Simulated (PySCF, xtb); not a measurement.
In(H)2(OH)(OH2) (H5InO2), SMILES O.[OH][InH2] (of its parts, which are bonded in the computed structure), neutral, multiplicity 1.

Harmonic wavenumbers (cm⁻¹) from GFN2-xTB run with xtb 6.7.1 at its own minimum, in rising order: 139, 165, 187, 232, 287, 353, 405, 414, 451, 520, 601, 635, 1465, 1619, 1677, 3417, 3533, 3704.

### Question
What does B3LYP-D3(BJ)/def2-SVP (PySCF) give at its own minimum? (Estimate from the structure and the level; the computed values follow.)

### Answer
247, 250, 293, 351, 388, 450, 531, 563, 591, 607, 735, 1061, 1623, 1793, 1804, 3086, 3829, 3838. Paired by order, the mean absolute difference is 161 cm⁻¹ and the zero-point energies are 28.3 and 31.5 kcal/mol.
